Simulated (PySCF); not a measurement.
**Radial density of Po (polonium, neutral)**

B3LYP, [Xe] 4f14 5d10 6s1 6p5, high-spin 3P determinant (an excited configuration). Computed with PySCF 2.14 in def2-TZVPPD with the def2 core potential (60 electrons) (7s6p4d2f, 59 functions), with a scalar-relativistic core potential. This is the valence pseudo-density: the core potential removes the inner electrons and smooths the orbitals near the nucleus.

| r (bohr) | 4πr²ρ (e/bohr) | 4πr²(ρα − ρβ) |
| --- | --- | --- |
| 0.00551 | 2.641e-05 | 0.0000 |
| 0.00928 | 6.356e-05 | 0.0000 |
| 0.0156 | 0.0001315 | 0.0000 |
| 0.0262 | 0.0002410 | 0.0000 |
| 0.0441 | 0.0003436 | 0.0000 |
| 0.0743 | 0.0004802 | 0.0000 |
| 0.125 | 0.001744 | 0.0001 |
| 0.210 | 0.02040 | 0.0005 |
| 0.353 | 0.5742 | 0.0185 |
| 0.594 | 11.53 | 0.2567 |
| 1.000 | 20.97 | -0.0290 |
| 1.68 | 6.097 | 1.0607 |
| 2.83 | 2.247 | 0.6351 |
| 4.76 | 0.2962 | 0.0273 |
| 8.00 | 0.005047 | -0.0007 |

Energies and moments cover only the electrons outside the core potential. Spin-orbit coupling, absent here, splits the open shell strongly.

Task: Where is the radial spin density 4πr²(ρα − ρβ) most negative, and why is it negative at all?

Result: Around r = 1.000 bohr, down to -0.0290 e/bohr: exchange with the open shell polarises the paired shells in an unrestricted calculation.
